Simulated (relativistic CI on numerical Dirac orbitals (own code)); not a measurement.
Energy levels of Cn CV

Method of calculation: Dirac-Coulomb-Breit CI, KLI orbitals optimised for each configuration, model QED, unscaled Slater integrals (own radial code, finite nucleus).

CI space (outside the closed core 1s2): 2s2 2p4, 2s 2p5, 2p6, 2s2 2p3 3s, 2s2 2p3 3p, 2s2 2p3 3d, 2p5 3s, 2s 2p4 3s, 2p5 3p, 2p5 3d, 2s2 2p3 4s, 2s 2p4 3p, 2s2 2p3 4p, 2s2 2p2 3s2, 2s2 2p3 4d, 2s2 2p3 4f, 2s 2p4 3d, 2s2 2p2 3s 3p, 2s2 2p3 5s, 2s2 2p2 3s 3d, 2s2 2p3 5p, 2s2 2p2 3p2, 2s2 2p3 5d, 2s2 2p3 5f, 2s2 2p3 5g, 2s2 2p2 3p 3d, 2s2 2p2 3d2, 2s 2p3 3s2, 2s 2p4 4s, 2s 2p4 4p, 2s 2p3 3s 3p, 2s 2p4 4d, 2s 2p4 4f, 2s 2p3 3s 3d, 2s 2p3 3p2, 2s 2p3 3p 3d. Levels of other configurations are missing.

The lowest level is 2s2 2p4 3P_2, with 67 % of that term; Hund's rules for 2s2 2p4 give 3P with J = 2, in agreement.

| No. | Configuration | Term | J | E (eV) | % | Landé g | jj configuration (%) |
| --- | --- | --- | --- | --- | --- | --- | --- |
| 1 | 2s2 2p4 | 3P | 2 | 0.0 | 67 | 1.249 | 2p3/2^2 (100) |
| 2 | 2s2 2p4 | 1S | 0 | 118.9 | 66 |  | 2p3/2^2 (100) |
| 3 | 2s2 2p4 | 3P | 1 | 11114.5 | 100 | 1.428 | 2p1/2 2p3/2^3 (100) |
| 4 | 2s2 2p4 | 1D | 2 | 11123.7 | 67 | 1.066 | 2p1/2 2p3/2^3 (100) |
| 5 | 2s 2p5 | 3P° | 2 | 11858.5 | 100 | 1.402 | 2s 2p3/2^3 (100) |
| 6 | 2s 2p5 | 1P° | 1 | 12023.7 | 66 | 1.098 | 2s 2p3/2^3 (100) |
| 7 | 2p3(2P°) 3s | 3P° | 2 | 18743.3 | 50 | 1.424 | 2p3/2 3s (100) |
| 8 | 2p3(2P°) 3s | 1P° | 1 | 18761.0 | 33 | 1.075 | 2p3/2 3s (100) |
| 9 | 2p3(2P°) 3p | 3D | 2 | 18968.9 | 26 | 1.091 | 2p3/2 3p1/2 (100) |
| 10 | 2p3(2P°) 3p | 3P | 1 | 18971.9 | 33 | 1.408 | 2p3/2 3p1/2 (100) |
| 11 | 2p3(2P°) 3p | 3D | 3 | 22186.9 | 52 | 1.273 | 2p3/2 3p3/2 (100) |
| 12 | 2p3(4S°) 3p | 3P | 1 | 22189.7 | 34 | 1.276 | 2p3/2 3p3/2 (100) |
| 13 | 2p3(2P°) 3p | 3P | 2 | 22242.7 | 46 | 1.272 | 2p3/2 3p3/2 (100) |
| 14 | 2p3(2D°) 3p | 3P | 0 | 22294.2 | 67 |  | 2p3/2 3p3/2 (100) |
| 15 | 2s2 2p4 | 3P | 0 | 22375.6 | 66 |  | 2p3/2^4 (99) |
| 16 | 2p3(2P°) 3d | 3D° | 2 | 22383.5 | 33 | 1.001 | 2p3/2 3d3/2 (100) |
| 17 | 2p3(2P°) 3d | 3F° | 3 | 22393.1 | 27 | 1.010 | 2p3/2 3d3/2 (100) |
| 18 | 2p3(2P°) 3d | 3D° | 1 | 22404.0 | 37 | 1.012 | 2p3/2 3d3/2 (100) |
| 19 | 2p3(2P°) 3d | 3P° | 0 | 22421.3 | 66 |  | 2p3/2 3d3/2 (100) |
| 20 | 2p3(2P°) 3d | 3F° | 4 | 23002.0 | 52 | 1.197 | 2p3/2 3d5/2 (100) |
| 21 | 2p3(4S°) 3d | 3D° | 2 | 23023.0 | 33 | 1.178 | 2p3/2 3d5/2 (100) |
| 22 | 2s 2p5 | 3P° | 0 | 23034.3 | 100 |  | 2s 2p1/2 2p3/2^4 (100) |
| 23 | 2p3(2P°) 3d | 3D° | 3 | 23044.3 | 49 | 1.186 | 2p3/2 3d5/2 (100) |
| 24 | 2p3(2P°) 3d | 1P° | 1 | 23072.1 | 31 | 1.099 | 2p3/2 3d5/2 (100) |
| 25 | 2s 2p5 | 3P° | 1 | 23074.6 | 66 | 1.190 | 2s 2p1/2 2p3/2^4 (100) |
| 26 | 2p6 | 1S | 0 | 23963.8 | 99 |  | closed (99) |
| 27 | 2p3(2P°) 4s | 3P° | 2 | 28677.5 | 50 | 1.430 | 2p3/2 4s (100) |
| 28 | 2p3(2P°) 4s | 1P° | 1 | 28683.1 | 33 | 1.069 | 2p3/2 4s (100) |
| 29 | 2p3(2P°) 4p | 3D | 2 | 28766.7 | 26 | 1.097 | 2p3/2 4p1/2 (100) |
| 30 | 2p3(2P°) 4p | 3P | 1 | 28768.1 | 33 | 1.401 | 2p3/2 4p1/2 (100) |
| 31 | 2p3(4S°) 3s | 5S° | 2 | 29854.9 | 54 | 1.535 | 2p1/2 2p3/2^2 3s (100) |
| 32 | 2p3(2D°) 3s | 3D° | 3 | 29866.3 | 100 | 1.243 | 2p1/2 2p3/2^2 3s (100) |
| 33 | 2p3(4S°) 3s | 3S° | 1 | 29877.1 | 56 | 1.253 | 2p1/2 2p3/2^2 3s (100) |
| 34 | 2p3(2D°) 3s | 1D° | 2 | 29887.5 | 69 | 0.957 | 2p1/2 2p3/2^2 3s (100) |
| 35 | 2p3(2P°) 3s | 3P° | 0 | 29989.8 | 100 |  | 2p1/2 2p3/2^2 3s (100) |
| 36 | 2p3(2P°) 3s | 3P° | 1 | 29990.6 | 67 | 1.235 | 2p1/2 2p3/2^2 3s (100) |
| 37 | 2p3(4S°) 3p | 5P | 1 | 30065.2 | 45 | 1.580 | 2p1/2 2p3/2^2 3p1/2 (97) |
| 38 | 2p3(2D°) 3p | 3F | 2 | 30067.2 | 32 | 1.145 | 2p1/2 2p3/2^2 3p1/2 (96) |
| 39 | 2p3(2D°) 3p | 3F | 3 | 30072.6 | 43 | 1.029 | 2p1/2 2p3/2^2 3p1/2 (97) |
| 40 | 2p3(2P°) 4p | 3D | 3 | 30084.3 | 50 | 1.273 | 2p3/2 4p3/2 (97) |
| 41 | 2p3(4S°) 4p | 3P | 1 | 30085.1 | 33 | 1.291 | 2p3/2 4p3/2 (97) |
| 42 | 2p3(2P°) 4p | 3P | 2 | 30089.6 | 40 | 1.267 | 2p3/2 4p3/2 (86) |
| 43 | 2p3(2D°) 4p | 3P | 0 | 30114.7 | 65 |  | 2p3/2 4p3/2 (97) |
| 44 | 2p3(2P°) 4d | 3D° | 2 | 30158.1 | 33 | 1.010 | 2p3/2 4d3/2 (100) |
| 45 | 2p3(2P°) 4d | 3F° | 3 | 30161.6 | 27 | 1.018 | 2p3/2 4d3/2 (100) |
| 46 | 2p3(2P°) 4d | 3D° | 1 | 30165.4 | 37 | 1.019 | 2p3/2 4d3/2 (100) |
| 47 | 2p3(2P°) 4d | 3P° | 0 | 30172.1 | 66 |  | 2p3/2 4d3/2 (100) |
| 48 | 2p3(2P°) 3p | 3D | 1 | 30190.0 | 74 | 0.568 | 2p1/2 2p3/2^2 3p1/2 (100) |
| 49 | 2p3(2D°) 3p | 3P | 2 | 30207.2 | 42 | 1.250 | 2p1/2 2p3/2^2 3p1/2 (89) |
| 50 | 2p3(2P°) 3p | 3P | 0 | 30321.9 | 63 |  | 2p1/2 2p3/2^2 3p1/2 (96) |
| 51 | 2p3(2P°) 4d | 3F° | 4 | 30424.6 | 53 | 1.207 | 2p3/2 4d5/2 (100) |
| 52 | 2p3(4S°) 4d | 3D° | 2 | 30432.1 | 33 | 1.191 | 2p3/2 4d5/2 (100) |
| 53 | 2p3(2P°) 4d | 3D° | 3 | 30439.8 | 49 | 1.197 | 2p3/2 4d5/2 (100) |
| 54 | 2p3(2P°) 4d | 1P° | 1 | 30450.7 | 31 | 1.125 | 2p3/2 4d5/2 (100) |
| 55 | 2p3(2P°) 4f | 3F | 3 | 30459.4 | 33 | 0.956 | 2p3/2 4f5/2 (100) |
| 56 | 2p3(2P°) 4f | 3G | 4 | 30462.2 | 27 | 0.993 | 2p3/2 4f5/2 (100) |
| 57 | 2p3(2P°) 4f | 3F | 2 | 30463.4 | 44 | 0.870 | 2p3/2 4f5/2 (100) |
| 58 | 2p3(2P°) 4f | 3D | 1 | 30469.7 | 61 | 0.529 | 2p3/2 4f5/2 (100) |
| 59 | 2s 2p4(3P)<4P> 3s | 5P | 3 | 30494.1 | 67 | 1.468 | 2s 2p3/2^2 3s (100) |
| 60 | 2s 2p4(3P)<4P> 3s | 3P | 2 | 30562.9 | 56 | 1.301 | 2s 2p3/2^2 3s (99) |
| 61 | 2p3(2P°) 4f | 3F | 4 | 30581.4 | 50 | 1.148 | 2p3/2 4f7/2 (100) |
| 62 | 2p3(2P°) 4f | 3G | 5 | 30582.4 | 53 | 1.162 | 2p3/2 4f7/2 (100) |
| 63 | 2p3(4S°) 4f | 3F | 3 | 30583.1 | 33 | 1.126 | 2p3/2 4f7/2 (100) |
| 64 | 2p3(2P°) 4f | 1D | 2 | 30589.9 | 30 | 1.064 | 2p3/2 4f7/2 (100) |
| 65 | 2s 2p4(1S)<2S> 3s | 3S | 1 | 30706.9 | 66 | 1.907 | 2s 2p3/2^2 3s (100) |
| 66 | 2s 2p4(3P)<2P> 3s | 1P | 1 | 30724.7 | 36 | 0.920 | 2s 2p3/2^2 3s (100) |
| 67 | 2s 2p4(3P)<4P> 3p | 3D° | 3 | 30725.9 | 41 | 1.246 | 2s 2p3/2^2 3p1/2 (100) |
| 68 | 2s 2p4(3P)<4P> 3p | 5P° | 2 | 30735.0 | 28 | 1.502 | 2s 2p3/2^2 3p1/2 (100) |
| 69 | 2s 2p4(3P)<2P> 3s | 3P | 2 | 30747.9 | 59 | 1.306 | 2s 2p3/2^2 3s (99) |
| 70 | 2s 2p4(1S)<2S> 3s | 1S | 0 | 30798.2 | 65 |  | 2s 2p3/2^2 3s (99) |

Energies count from the lowest computed level; ° marks odd parity. Percentages are summed over parent terms; the parents shown are those of the largest component, closed shells are left out there, and <> holds an intermediate term. Filled j subshells are mostly left out of the jj labels.

The mean weight of the leading LS term, summed over parents, in these 70 levels is 52 %, and that of the leading jj configuration (from the same eigenvectors) 99 %, so jj coupling describes them better and the LS labels are nominal.

At this charge energies of transitions that change n are usually good to better than 1 %, and those within a shell (Δn = 0) to a few per cent.

LS names give the leading component of a level, which can be under half, so a name can repeat, a term be missing and a line seem to break the LS rules.

The run behind this needed 4.5 s on one thread (processor not recorded).
